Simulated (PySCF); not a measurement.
A species of formula C7H8FNSi has this rotational fingerprint, computed with PBE0/pcSseg-1 in PySCF (dipole) on a GFN2-xTB geometry, gas phase:

- Rotational constants: A = 1227, B = 936.7, C = 684.2 MHz
- Dipole components: |μa| = 2.79 D, |μb| = 0.59 D, |μc| = 3.72 D
- Inertial defect: -212.87 u·Å²
- κ: -0.07

Problem. Which structure is it? (One computed conformer of each.)
A. `[CH2:1]=[CH:2][CH2:3][C@:4]1([F:5])[SiH2:6][CH:7]=[C:8]1[C:9]#[N:10]` with C1–C2–C3–C4 110°, C2–C3–C4–F5 67°
B. `[CH:1]#[C:2][SiH2:3][C@H:4]([CH3:5])/[C:6]([C:7]#[N:8])=[CH:9]/[F:10]` with C2–Si3–C4–C5 180°, Si3–C4–C6–C7 73°
C. `CC#Cc1ccn([SiH3])c1F`
D. `[CH:1]#[C:2][CH2:3][Si@:4]1([F:5])[CH2:6][C@@H:7]([C:8]#[N:9])[CH2:10]1` with C2–C3–Si4–F5 180°, C3–Si4–C6–C7 -109°, Si4–C6–C7–C8 -131°, C6–C7–C10–Si4 10°, C3–Si4–C10–C7 109°

Solution. B. It is C#C[SiH2][C@H](C)/C(C#N)=C/F, an asymmetric top, point group C1. The candidates at the same level (rigid rotor, commonest isotopes):

| SMILES | A (MHz) | B (MHz) | C (MHz) | μa (D) | μb (D) | μc (D) | Δ (u·Å²) | point group | rotor |
| --- | --- | --- | --- | --- | --- | --- | --- | --- | --- |
| C=CC[C@]1(F)[SiH2]C=C1C#N | 1630 | 877.4 | 700.3 | 3.12 | 3.27 | 1.38 | -164.45 | C1 | asymmetric top |
| CC#Cc1ccn([SiH3])c1F | 3064 | 564.8 | 481.1 | 1.60 | 0.40 | 0.01 | -9.10 | – | near-prolate asymmetric top |
| C#C[SiH2][C@H](C)/C(C#N)=C/F | 1227 | 936.7 | 684.2 | 2.79 | 0.59 | 3.72 | -212.87 | C1 | asymmetric top |
| C#CC[Si@]1(F)C[C@@H](C#N)C1 | 1717 | 762.5 | 588.2 | 4.45 | 1.00 | 0.00 | -98.08 | Cs | asymmetric top |

`CC#Cc1ccn([SiH3])c1F` has A 150 % too high; `C=CC[C@]1(F)[SiH2]C=C1C#N` has A 33 % too high; `C#CC[Si@]1(F)C[C@@H](C#N)C1` has A 40 % too high. No structure here is proved a minimum.

Timing: 4 timed runs behind this (PBE0/pcSseg-1 NMR shielding; inputs of 18 atoms) took 21 to 66 s of wall time each, on one thread of various AMD EPYC, Arm Neoverse and Intel Xeon processors (where recorded). Some hosts were shared, so the times are rough.
